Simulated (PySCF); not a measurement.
Ga(H)3(SH2) (GaH5S), SMILES S.[GaH3] (of its parts, which are bonded in the computed structure), neutral, multiplicity 1. Atoms are numbered in the order given.

```xyz
7

Ga    -0.9206    -0.0039     0.0000
H     -1.0784     0.7750     1.3592
H     -1.0784     0.7750    -1.3592
H     -1.0427    -1.5751     0.0000
S      1.7396     0.1083     0.0000
H      1.9517    -0.7935     0.9737
H      1.9517    -0.7935    -0.9737
```
Charge 0, spin multiplicity 1.

Geometry: B3LYP-D3(BJ)/def2-TZVP.

Vertical ionisation energy (IE) and electron affinity (EA) in eV. Rows of orbital energies are one-electron estimates. Where ΔSCF, EOM or ADC give a negative EA the extra electron is unbound and the value depends on the basis.

```
level                                          IE     EA
------------------------------------------  -----  -----
−ε(HOMO), −ε(LUMO), PBE/def2-TZVPD (PySCF)    ___    ___
ADC(2)/aug-cc-pVDZ (PySCF)                  10.36  -0.27
```

Question: Fill in the missing entries. (An estimate is asked for; the answer gives what the named calculation found.)

Answer: 
- −ε(HOMO), −ε(LUMO), PBE/def2-TZVPD (PySCF), IE: 6.68
- −ε(HOMO), −ε(LUMO), PBE/def2-TZVPD (PySCF), EA: 1.49

Question: Beyond the first one, list the lowest photoelectron lines from ADC(2)/aug-cc-pVDZ in PySCF with their pole strengths (two spins summed). (The exact figures need the calculation; the answer reports its results.)

Answer: 10.41 eV (1.86), 10.98 eV (1.83), 13.77 eV (1.81), 15.26 eV (1.81), 16.28 eV (1.82).
